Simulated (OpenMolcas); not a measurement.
Pa4+ in a ligand field

Pa4+ with 8 ligands (fluoride) in square antiprismatic coordination (D4d) at 2.32 Å, a polar angle of 64.2° against the regular 57.3°. A charge of +0.5 e stands 2.6 Å behind each ligand. Ligand basis ANO-RCC-VDZP.
```
Pa    0.0000    0.0000    0.0000
F     1.9294    0.7992    1.0106
F    -0.7992    1.9294    1.0106
F    -1.9294   -0.7992    1.0106
F     0.7992   -1.9294    1.0106
F     1.9294   -0.7992   -1.0106
F     0.7992    1.9294   -1.0106
F    -1.9294    0.7992   -1.0106
F    -0.7992   -1.9294   -1.0106
```

- Program: OpenMolcas 26.06
- Method: SS-CASPT2, IPEA 0.25 Eh, imaginary shift 0.1 Eh (closed shells correlated: 6s 6p and the ligand valence shells)
- Basis: ANO-RCC-VDZP [8s7p5d3f1g]
- Scalar Hamiltonian: DKH2, point nucleus
- Active space: 1 electron in 7 orbitals (5f)
- State averaging: 2S+1 = 2 odd, 7 roots
- Spin-orbit coupling: RASSI with atomic mean-field integrals over the reference wave functions

The lowest spin-free states, above the lowest:

```tsv
State	Degeneracy	E (cm-1)	Free-ion L (%)
2S+1 = 2	2	0	F (100)
2S+1 = 2	1	1130	F (100)
2S+1 = 2	2	3200	F (100)
2S+1 = 2	2	3510	F (100)
```

The lowest levels with spin-orbit coupling:

```json
{"E (cm-1)": "0", "Degeneracy": "2", "2S+1": "2", "J": "2.58", "|mJ| (%)": "1/2 (100)", "g": "0.66 2.50 2.50"}
{"E (cm-1)": "1470", "Degeneracy": "2", "2S+1": "2", "J": "2.63", "|mJ| (%)": "3/2 (100)", "g": "0.00 0.00 2.97"}
{"E (cm-1)": "3040", "Degeneracy": "2", "2S+1": "2", "J": "2.51", "|mJ| (%)": "5/2 (100)", "g": "0.00 0.00 4.04"}
{"E (cm-1)": "6330", "Degeneracy": "2", "2S+1": "2", "J": "3.57", "|mJ| (%)": "1/2 (100)", "g": "1.30 4.51 4.51"}
{"E (cm-1)": "6970", "Degeneracy": "2", "2S+1": "2", "J": "3.48", "|mJ| (%)": "3/2 (100)", "g": "0.00 0.00 2.72"}
{"E (cm-1)": "8830", "Degeneracy": "2", "2S+1": "2", "J": "3.49", "|mJ| (%)": "5/2 (100)", "g": "0.00 0.00 5.42"}
{"E (cm-1)": "9150", "Degeneracy": "2", "2S+1": "2", "J": "3.51", "|mJ| (%)": "7/2 (100)", "g": "0.00 0.00 7.74"}
```

Electric-dipole absorption from the lowest level at this geometry, strongest bands:

| E (cm-1) | λ (nm) | f |
| --- | --- | --- |
| 8830 | 1130 | 1.69e-05 |
| 9150 | 1090 | 9.42e-05 |

Powder χT (cm3 K/mol): 0.406 at 2 K, 0.408 at 10 K, 0.419 at 50 K, 0.432 at 100 K, 0.457 at 200 K, 0.483 at 300 K. The effective moment at 300 K is 2.828 √(χT) = 1.96 μB.

Hund's rules give f1 the level 2F5/2 with g = 0.857, so an isolated free-ion multiplet has χT = g² J(J+1) / 8 = 0.804 cm3 K/mol. The computed 0.483 at 300 K differs by -40 %, through the field's splitting, the mixing of terms and any other multiplet in reach.

Stevens parameters of the J = 5/2 multiplet, which is 3045 cm-1 wide (cm-1, z along the main axis): B20 = 1.638e+02, B40 = -1.611e+00.

Over all roots computed the reference weight is 0.66; a low but even weight reflects the number of correlated electrons. Splittings of an f shell from a small cluster at a set distance can be off by tens of per cent, mostly too small. No measured value stands beside these numbers; the geometry was imposed, not optimised, and the real ion may take another.

The CASPT2 steps took 4.2 min on 1 thread of Arm Neoverse V1, with other jobs on the host; the integral step is not counted.
